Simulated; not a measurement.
Q: Charge is removed step by step from the 5p down level of the iridium ion Ir2+, starting from [Kr] 4d10 4f14 5s2 5p(up 3, down 3) 5d7. Calculated with a radial shooting solver on a logarithmic mesh with Libxc functionals: scalar-relativistic Kohn-Sham, BLYP, spin-polarised, spherical densities, finite nucleus; open shells are filled with parallel spins first (spin-orbit coupling, left out, can overturn this in heavy ions); Fermi nuclear charge, rms radius 5.4032 fm. At the starting occupation the eigenvalue is -71.310 eV. Estimate the energy to remove one whole electron from this level, the eigenvalue at the end, and how far E(n) bends from a straight line.

A: Delta-SCF 78.517 eV; final eigenvalue -86.086 eV; the deviation from the straight line is -1.847 eV at 0.5 electron removed, the largest on the grid computed. Slater's transition state (half an electron removed) gives 78.534 eV. Integrating minus the eigenvalue over the occupation (Janak's theorem) gives 78.589 eV. In this scalar-relativistic scheme the density is built from large components alone, so the theorem holds only approximately. The mean slope of the eigenvalue, de/dn, is 14.8 eV per electron.

Time and hardware: 9 timed runs behind this took 0.23 to 0.25 s of wall time each (median 0.24 s), on one thread (processor not recorded).
